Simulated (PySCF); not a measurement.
A PySCF script (with the pyscf-properties extension) for the NMR shieldings of SMILES C#C[SiH2][Si@@](C)([SiH3])[GeH3], C3H12GeSi3, on a GFN2-xTB geometry:

```python
import basis_set_exchange as bse
import numpy as np
from pyscf import gto, dft
from pyscf.prop import nmr

atoms = """
C     3.673550    0.567349    0.645773
C     2.772614   -0.229055    0.642907
Si    1.353445   -1.415223    0.619368
Si   -0.546249   -0.165562    0.036299
C    -2.082285   -1.301737    0.196855
Si   -0.896231    1.793440    1.263877
Ge   -0.439243    0.352987   -2.281774
H     4.468885    1.256967    0.651037
H     1.729841   -2.488634   -0.314502
H     1.286309   -2.007661    1.964285
H    -2.979095   -0.791655   -0.146979
H    -1.972141   -2.202758   -0.402236
H    -2.253852   -1.607948    1.225178
H    -1.493988    1.510797    2.572564
H     0.376700    2.476330    1.503985
H    -1.784774    2.750146    0.595926
H     0.599021    1.369912   -2.664299
H    -0.131928   -0.784532   -3.220570
H    -1.690383    0.926087   -2.895156
"""
names = dict.fromkeys(["C", "Si", "Ge", "H"], "pcSseg-1")
basis = {el: gto.basis.parse(bse.get_basis(n, elements=[el], fmt="nwchem")) for el, n in names.items()}
mol = gto.M(atom=atoms, basis=basis, charge=0, verbose=0)
mf = dft.RKS(mol, xc="PBE0")
mf.grids.level = 2
mf.grids.alignment = dft.numint.BLKSIZE   # the property module wants whole blocks of grid points
mf.conv_tol = 1e-9
mf.kernel()

calc = nmr.RKS(mf)   # GIAO
C = mf.mo_coeff
Co = C[:, mf.mo_occ > 0]
resp = mf.gen_response(singlet=True, hermi=2)
def vind(x):   # induced exchange potential for any number of trial vectors
    d = np.einsum("pi,xij,qj->xpq", C, 2 * x.reshape(-1, C.shape[1], Co.shape[1]), Co, optimize=True)
    return np.einsum("xpq,pi,qj->xij", resp(d - d.transpose(0, 2, 1)), C, Co, optimize=True).ravel()
mo1, _ = nmr.rhf.solve_mo1(calc, with_cphf=vind)
sigma = calc.kernel(mo1)
for i, s in enumerate(sigma):   # ppm
    w = np.linalg.eigvalsh((s + s.T) / 2)
    print("%2d %-2s iso %8.1f  s11 %8.1f  s22 %8.1f  s33 %8.1f" % (i, mol.atom_pure_symbol(i), w.mean(), *w))
```

Question: Give the expected output.

Answer: 
```
 0 C  iso     79.7  s11     -3.9  s22     -3.2  s33    246.1
 1 C  iso    103.1  s11      7.3  s22     12.1  s33    289.8
 2 Si iso    441.3  s11    425.6  s22    431.5  s33    466.8
 3 Si iso    435.1  s11    410.1  s22    415.5  s33    479.7
 4 C  iso    191.9  s11    190.1  s22    191.1  s33    194.4
 5 Si iso    458.5  s11    438.4  s22    455.5  s33    481.6
 6 Ge iso   1682.6  s11   1624.6  s22   1666.9  s33   1756.3
 7 H  iso     29.7  s11     24.4  s22     24.8  s33     40.0
 8 H  iso     27.2  s11     23.9  s22     25.4  s33     32.3
 9 H  iso     27.2  s11     23.5  s22     25.4  s33     32.7
10 H  iso     31.3  s11     26.2  s22     29.0  s33     38.7
11 H  iso     31.3  s11     26.2  s22     29.1  s33     38.7
12 H  iso     31.4  s11     26.0  s22     28.4  s33     39.6
13 H  iso     28.1  s11     24.4  s22     25.6  s33     34.2
14 H  iso     27.9  s11     23.9  s22     26.6  s33     33.3
15 H  iso     28.1  s11     24.0  s22     26.5  s33     33.7
16 H  iso     28.4  s11     21.6  s22     23.3  s33     40.3
17 H  iso     28.4  s11     21.6  s22     23.0  s33     40.6
18 H  iso     28.4  s11     21.7  s22     23.0  s33     40.7
```

These numbers come from an equivalent density-fitted implementation of the same equations, which agrees with the script to about 0.01 ppm for H and up to a few tenths of a ppm for heavy atoms, so last digits may differ.

Relativistic effects, spin–orbit coupling among them, are left out; they matter for Ge and for the light atoms bonded to it.

Size and cost of the density-fitted run: 224 basis functions, 75 s wall time on 1 thread of an Arm Neoverse V1, shared host; peak memory 1 GiB.
